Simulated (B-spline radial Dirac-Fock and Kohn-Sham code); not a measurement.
**The Ac atom: differential elastic cross section for electrons at 22.8 keV**

Model: relativistic (Dirac) partial waves in the static field of the Dirac-Fock atom with Furness-McCarthy exchange, without polarisation or absorption potentials. Program: an atomic code on a B-spline grid.

| θ (°) | dσ/dΩ (a₀²/sr) | Sherman function |
| --- | --- | --- |
| 0 | 1190 | 0.000 |
| 0.5 | 894 | 0.000 |
| 1 | 472 | 0.000 |
| 2 | 137 | 0.000 |
| 4 | 25.0 | 0.000 |
| 8 | 3.29 | 0.001 |
| 12 | 0.973 | 0.002 |
| 16 | 0.403 | 0.000 |
| 24 | 0.124 | -0.010 |
| 32 | 0.0525 | -0.015 |
| 45 | 0.0180 | 0.030 |
| 60 | 0.00726 | 0.131 |
| 75 | 0.00382 | 0.119 |
| 90 | 0.00259 | -0.087 |
| 105 | 0.00225 | -0.312 |
| 120 | 0.00228 | -0.386 |
| 135 | 0.00247 | -0.334 |
| 150 | 0.00267 | -0.231 |
| 165 | 0.00282 | -0.116 |
| 180 | 0.00287 | 0.000 |

The total elastic cross section is 2.83 a₀², the first transport cross section 0.0580 a₀² and the second, weighted with (3/2) sin²θ, 0.103 a₀². The mean deflection is ⟨1 − cos θ⟩ = 0.0205, and 0.54 % of the collisions scatter beyond 90°.

On this grid of angles the cross section has a minimum near 105°.

Phase shifts modulo π (rad) for κ = −1 to −5: 0.121, -1.523, 0.596, -0.108, -0.615.

Values without a named source are computed, but for edge energies of neutral atoms, which are taken from tables.
